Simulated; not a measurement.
Exchange energies: the exact (Fock) value of the Kohn-Sham orbitals and density-functional approximations, as 100 (|E| - |E exact|)/|E exact|, negative where the magnitude is too small. Species: Lr3+ [Rn] 5f14; Sb [Kr] 4d10 5s2 5p3; Bk4+ [Rn] 5f7. Method: non-relativistic Kohn-Sham, exchange-only B88, spin-polarised, spherical densities, point nucleus; computed with a radial shooting solver on a logarithmic mesh with Libxc functionals. Every spin shell is full or empty, so the densities are truly spherical. Functionals are evaluated on that one density, not self-consistently.

| functional | Lr3+ | Sb | Bk4+ |
|---|---|---|---|
| exact (hartree) | -519.296 | -163.713 | -469.217 |
| LDA | -3.36 | -4.82 | -3.50 |
| B88 | +0.08 | +0.02 | +0.04 |
| RPBE | -0.21 | -0.24 | -0.24 |
| PW86 | -0.45 | -0.20 | -0.47 |
| WC | -0.53 | -0.86 | -0.59 |
| G96 | +0.50 | +0.34 | +0.46 |
| revTPSS | -0.86 | -0.93 | -0.90 |
| SCAN | +0.01 | +0.17 | -0.01 |
| r2SCAN | -0.22 | -0.11 | -0.23 |
| MS2 | -0.66 | -0.59 | -0.69 |
| MVS | +0.05 | +0.07 | +0.03 |

Run times: 3 timed runs behind this needed 0.32 to 0.5 s of wall time each, on one thread (processor not recorded).
